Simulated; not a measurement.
Reactions of CH6ClGeNO (`C[O][GeH]([NH2])[Cl]`).

Gas-phase electronic energies from the program, PBE0-D4/def2-TZVP geometries. CCSD(T)/CBS is the MP2 limit (def2-TZVPP, def2-QZVPP) plus CCSD(T) − MP2 in def2-TZVPP, frozen cores. This one scheme is used for every species, atoms too. Functionals use def2-TZVPP. Open shells (•) are unrestricted, without spin–orbit coupling. Bonds to Ge, Se are less sure, by a few kJ/mol each and by 10 to 20 or more in all where they break to atoms, as the def2 sets lack core-valence functions. Scalar relativity is left out up to krypton. One conformer a species, not always the lowest.

```csv
reaction,MP2/CBS(def2) (kJ/mol),HF/CBS(def2) (kJ/mol),B2PLYP (kJ/mol),CCSD(T)/CBS(def2) (kJ/mol)
`C[O][GeH]([NH2])[Cl]` + `[SeH][SiH]1C[SiH2]1` → `C[O][GeH]([Cl])[SeH]` + `N[SiH]1C[SiH2]1`,-21,-22,-25,-20
`C[O][GeH]([NH2])[Cl]` + `CSC(C)N` → `C[O][GeH]([Cl])[S]C` + `CC(N)N`,-12,-16,-14,-14
`C[O][GeH]([NH2])[Cl]` + CH₃NH₂ → `C[NH][GeH]([Cl])[O]C` + NH₃,-8,5,-2,-7
`C[O][GeH]([NH2])[Cl]` + `CO[Si](C)(O)F` → `C[O][GeH]([OH])[Cl]` + `CO[Si](C)(N)F`,22,24,21,22
`C[O][GeH]([NH2])[Cl]` + `F[C](F)F`• → `C[O][Ge]([NH2])[Cl]`• + trifluoromethane,-114,-82,-118,-112
`C[O][GeH]([NH2])[Cl]` + H• → `C[O][Ge]([NH2])[Cl]`• + H₂,-81,-61,-108,-94
```

Largest T1 diagnostic: 0.014, for `F[C](F)F`•.

Wall times of runs on species here: PBE0-D4/def2-TZVP relaxation (17 runs), 0.15 s to 2 min each. They ran on 2 to 4 threads of various AMD EPYC, Arm Neoverse and Intel Xeon processors (where recorded), plus one NVIDIA H100 GPU for 7 of the runs. Some shared hosts and GPUs; development build.
